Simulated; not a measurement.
Program: an electronic-structure code.

input.yaml

```yaml
crystal:
  periodic: [false, false, false]
  atoms:
    - { symbol: F, position_ang: [1.17924, -0.629602, 2.328211] }
    - { symbol: Al, position_ang: [0.631523, -0.930459, 0.760857] }
    - { symbol: F, position_ang: [0.90794, -2.482568, 0.15902] }
    - { symbol: Si, position_ang: [-0.488792, 0.740208, -0.598091] }
    - { symbol: H, position_ang: [0.333641, 1.002241, -1.824193] }
    - { symbol: H, position_ang: [-0.677839, 2.019825, 0.155783] }
    - { symbol: H, position_ang: [-1.824613, 0.212355, -1.027188] }
basis:
  gaussian: { orbitals: cc-pVDZ }
hamiltonian:
  xc: pbe0
neb:
  order_check: false
  images: 5
  f_tol: 0.05
  max_iterations: 8
  initial_path: idpp
  final_atoms:
    - { symbol: F, position_ang: [2.29932525, -0.95601901, 1.00682238] }
    - { symbol: Al, position_ang: [0.6305344, -0.93326325, 0.7597493] }
    - { symbol: F, position_ang: [-0.25648005, -2.14752935, 1.52536923] }
    - { symbol: Si, position_ang: [-0.46953954, 0.73591361, -0.61869102] }
    - { symbol: H, position_ang: [0.51559502, 1.73463771, -1.1415811] }
    - { symbol: H, position_ang: [-1.5125431, 1.44272368, 0.19393983] }
    - { symbol: H, position_ang: [-1.14579198, 0.05553661, -1.77120961] }
  relax_end_points: true
```

Command:

```bash
$ dft run input.yaml --threads 1 --pin off --max-ram 2048MiB --backend cpu --events-out ev --progress --plain --runs-dir out
```

**Question.** What does the program answer?

**Answer.** The input was rejected before any iteration.

```
Error: invalid value for `basis.gaussian`: such a run doesn't read neb.relax_end_points; remove what it names
```

Cost: the PBE0/cc-pVDZ path search behind this (7 atoms in its input) lasted 0.05 s of wall time on one thread of Intel Xeon at 2.5 GHz (Skylake/Cascade Lake). The host was shared, so the time is rough. The program was a development build.
